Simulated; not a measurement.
CH3N, SMILES `[CH]N` (charge 0, multiplicity 1).

Z-matrix (Å, degrees):
```
N
C 1 1.3020
H 1 1.0116 2 119.54
H 1 1.0187 3 113.99 2 -179.98
H 2 1.1079 1 106.31 3 180.00
```
Charge 0, spin multiplicity 1.

Frozen-core energies in 6-31g from the program at a geometry from PBE0-D3(BJ)/def2-TZVP; the HF reference has <S^2> = 0.00 and the T1 diagnostic is 0.019.

```csv
level,energy (Ha),difference from CCSDTQ (mHa)
HF,-93.93472,212.80
MP2,-94.11854,28.98
CCSD,-94.14132,6.20
CCSD(T),-94.14658,0.94
CCSDT,-94.14711,0.41
CCSDT(Q),-94.14756,-0.04
CCSDTQ,-94.14752,0.00
```
